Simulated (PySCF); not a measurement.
Species: C5H7ClO3.
Geometry (GFN2-xTB, Å), atoms numbered from 1 in this order:
```xyz
16
C5H7ClO3 angstrom
C     -1.736    1.335   -1.925
C     -2.078    0.208   -1.333
Cl    -3.562   -0.602   -1.703
C     -1.282   -0.525   -0.296
O     -0.077    0.182   -0.032
C      0.724   -0.378    0.879
O      0.502   -1.397    1.468
O      1.805    0.385    1.021
C      2.762   -0.081    1.966
H     -0.807    1.811   -1.670
H     -2.363    1.803   -2.662
H     -1.863   -0.624    0.631
H     -1.047   -1.541   -0.643
H      3.570    0.645    1.952
H      2.317   -0.143    2.961
H      3.128   -1.070    1.682
```

Level of theory: PySCF, TDDFT PBE0/def2-SVPD, vertical, gas phase, core orbitals frozen in the response.

Frontier orbitals with the atoms that hold most of them (Löwdin shares over 4%, at most four atoms; ? is withheld):

```csv
orbital,ε (eV),atoms
HOMO-3,-9.25,"Cl3 79%, C2 9%"
HOMO-2,-9.14,"O8 34%, O5 23%, C9 10%, C4 7%"
HOMO-1,-8.82,"O7 66%, O8 12%, O5 11%, C6 6%"
HOMO,?,?
LUMO,-0.29,?
LUMO+1,0.39,"C6 21%, C9 12%, C4 10%, Cl3 10%"
LUMO+2,0.65,"Cl3 55%, C2 19%, C1 5%"
```

Problem. Give the leading atoms of the LUMO.

Solution. C2 (bonded to 2 C and Cl) 33%; C1 (bonded to C and 2 H) 32%; Cl3 (bonded to C) 10%; H11 (bonded to C) 7%. By element: carbon 65% or more, chlorine 10%, hydrogen 7% or more.

Problem. Which atoms hold the HOMO, and with what shares?

Solution. C1 (bonded to C and 2 H) 32%; C2 (bonded to 2 C and Cl) 28%; Cl3 (bonded to C) 27%. By element: carbon 61% or more, chlorine 27%.

Problem. What is the HOMO energy, and the HOMO–LUMO gap?

Solution. ε(HOMO) = -7.65 eV; the gap is 7.36 eV (0.2703 hartree).

Problem. How does S1 compare with the orbital gap of 7.36 eV?

Solution. S1 is at 6.64 eV (f = 0.0001), 0.72 eV below the gap, made of HOMO→LUMO+2 (66%), HOMO→LUMO+1 (29%). Its leading pair isn't HOMO and LUMO; the energies of that pair differ by 8.29 eV. Without the coupling terms of the response equations the lowest excitation would equal the gap.

Next come S2 at 6.85 eV (f 0.256), HOMO→LUMO (93%); S3 at 7.13 eV (f 0.0002), HOMO→LUMO+1 (56%), HOMO→LUMO+2 (28%), HOMO→LUMO+4 (15%); S4 at 7.14 eV (f 0.0000), HOMO-1→LUMO+3 (98%); S5 at 7.37 eV (f 0.0001), HOMO-3→LUMO (91%), HOMO-1→LUMO (8%).

One conformer stands for the species.

Run time: the TDDFT PBE0/def2-SVPD run behind this (16 atoms in its input) took 1.7 min on one thread of Arm Neoverse N1, with a peak memory of 0.99 GiB. The host was shared with other jobs, which can slow a run.
